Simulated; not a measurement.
Consider the substitution at a C–N bond: `CC(C)NC(C)(C)C` + `O[Si]F` → `CC(C)O[Si]F` + `CC(C)(C)N`.

Gas-phase electronic energies from the program, PBE0-D4/def2-TZVP geometries. CCSD(T)/CBS is the MP2 limit (def2-TZVPP, def2-QZVPP) plus CCSD(T) − MP2 in def2-TZVPP, frozen cores. This one scheme is used for every species. DFT in def2-TZVPP. B3LYP here is the variant with VWN-RPA as its local correlation; programs differ in this. Each species was taken in one conformer, which may not be the lowest.

CCSD(T)/CBS gives -5.4 kJ/mol.

(1) Another level gave -11.7 kJ/mol. Which?
A. r2SCAN-D4/def2-TZVPP
B. B3LYP/def2-TZVPP
C. MP2/def2-TZVPP
D. ωB97M-V/def2-TZVPP

Largest T1 diagnostic among the species: 0.015.

Answers

(1) A. r2SCAN-D4 -11.7, B3LYP -21.5, MP2/def2-TZVPP -0.2, ωB97M-V -6.2 kJ/mol.

The D4 term adds +9.2 kJ/mol with B3LYP and +5.9 kJ/mol with PBE0; it sums over pairs of atoms, weighted by their polarisabilities, and B3LYP, whose exchange is more repulsive, gets the larger term. In def2-TZVPP, CCSD(T) changes the Hartree–Fock value by +22.3 kJ/mol (the triples alone add +2.3 kJ/mol) and MP2 changes it by +27.0 kJ/mol.

CCSD(T)/CBS has its own doubt, a few kJ/mol and more with outer-core shells, so smaller differences from it don't rank the levels.

Wall-clock times of runs on species here: CCSD(T)/def2-TZVPP single point (4 runs), 5.5 s to 10 min each. They ran on 2 to 6 threads of Intel Xeon at 2.5 GHz (where recorded), plus one NVIDIA H100 GPU for one of the runs. Some shared hosts and GPUs; development build.
